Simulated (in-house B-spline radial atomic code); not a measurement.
Whole-atom quantities along the 52-electron series, configuration [Kr] 4d10 4f6. Breit and QED terms are first order and not part of the total energy; the density at the nucleus is averaged over the nuclear charge. Computed with a radial B-spline atomic code at the basis-set limit: Dirac-Hartree-Fock, average of the configuration, finite nuclei.

For ions that NIST doesn't list, the configuration is carried over from the isoelectronic series.

```
  ion    Z  E/Z² (Eh)  Σ<r²> (bohr²)  n(0)/Z³ (bohr⁻³)  Lamb diamagnetic shielding (ppm)  repulsion over attraction  Breit energy (eV)  vacuum polarisation (eV)  Dirac less non-relativistic energy (Eh)
Am43+   95    -3.2542         3.0022            7.9949                           13628.7                   0.093018            1102.04                   -262.19                                 -2773.95
Cm44+   96          ?              ?                 ?                                 ?                          ?                  ?                         ?                                        ?
Bk45+   97    -3.2876         2.8174            8.9553                           14128.6                   0.090617            1188.65                   -297.88                                 -3069.25
Cf46+   98    -3.3044         2.7311            9.4131                           14385.5                   0.089434            1233.96                    -317.3                                  -3226.5
Es47+   99    -3.3214         2.6486            9.9238                           14648.1                   0.088258            1280.72                   -338.12                                    -3391
Fm48+  100    -3.3385         2.5695            10.435                           14916.1                   0.087092            1328.93                   -360.23                                 -3562.66
Md49+  101    -3.3558         2.4938            11.014                           15190.5                   0.085931             1378.7                   -383.99                                 -3742.31
No50+  102    -3.3733         2.4212            11.634                           15471.3                   0.084777            1430.06                    -409.4                                 -3930.05
Lr51+  103     -3.391         2.3515            12.234                           15758.1                   0.083634            1483.01                   -436.31                                 -4125.74
Rf52+  104          ?              ?                 ?                                 ?                          ?                  ?                         ?                                        ?
Db53+  105     -3.427         2.2204            13.691                           16354.8                   0.081356            1594.22                   -496.52                                 -4545.01
Sg54+  106    -3.4454         2.1586            14.499                           16664.8                   0.080225            1652.56                    -529.9                                 -4768.95
Bh55+  107     -3.464         2.0992            15.364                           16983.3                   0.079098            1712.83                   -565.69                                 -5003.04
Hs56+  108    -3.4829         2.0421            16.324                           17311.1                   0.077973            1775.13                   -604.26                                 -5248.02
Mt57+  109     -3.502         1.9871            17.208                           17646.2                    0.07686            1839.35                   -644.85                                 -5502.83
Ds58+  110          ?              ?                 ?                                 ?                          ?                  ?                         ?                                        ?
Rg59+  111    -3.5413          1.883            19.359                           18349.3                   0.074633            1974.62                   -736.29                                 -6049.41
Cn60+  112    -3.5615         1.8338            20.544                           18717.1                   0.073523            2045.75                   -787.14                                 -6341.48
Fl62+  114     -3.603         1.7405            23.205                           19489.3                   0.071308            2195.63                   -900.84                                 -6966.75
Mc63+  115    -3.6244         1.6962             24.75                           19896.3                   0.070198            2274.71                   -964.79                                 -7301.92
Lv64+  116    -3.6462         1.6535            26.336                           20316.3                   0.069093            2356.57                  -1033.16                                 -7651.93
Ts65+  117    -3.6685         1.6122            28.102                           20752.5                   0.067985            2441.54                  -1107.35                                 -8018.95
Og66+  118    -3.6913         1.5722             30.01                           21205.2                   0.066876            2529.73                  -1187.47                                 -8403.33
```

Q: Fill in the row of Cm44+.

A: E/Z² (Eh): -3.2709; Σ<r²> (bohr²): 2.9077; n(0)/Z³ (bohr⁻³): 8.4983; Lamb diamagnetic shielding (ppm): 13876.6; repulsion over attraction: 0.09181; Breit energy (eV): 1144.71; vacuum polarisation (eV): -279.58; Dirac less non-relativistic energy (Eh): -2918.6.

Q: Fill in the row of Rf52+.

A: E/Z² (Eh): -3.4089; Σ<r²> (bohr²): 2.2846; n(0)/Z³ (bohr⁻³): 12.938; Lamb diamagnetic shielding (ppm): 16052.7; repulsion over attraction: 0.082492; Breit energy (eV): 1537.73; vacuum polarisation (eV): -465.38; Dirac less non-relativistic energy (Eh): -4330.75.

Q: Fill in the row of Ds58+.

A: E/Z² (Eh): -3.5215; Σ<r²> (bohr²): 1.9341; n(0)/Z³ (bohr⁻³): 18.203; Lamb diamagnetic shielding (ppm): 17991.8; repulsion over attraction: 0.075748; Breit energy (eV): 1905.8; vacuum polarisation (eV): -688.67; Dirac less non-relativistic energy (Eh): -5769.62.

Q: With what power of Z does the column «vacuum polarisation (eV)» change over this range?

A: A fit of the logarithm of its size against log Z from Z = 95 to 118 has slope 6.95.

Cost: 46 timed runs behind this needed 0.05 to 1.9 s of wall time each (median 0.34 s), on one thread (processor not recorded).
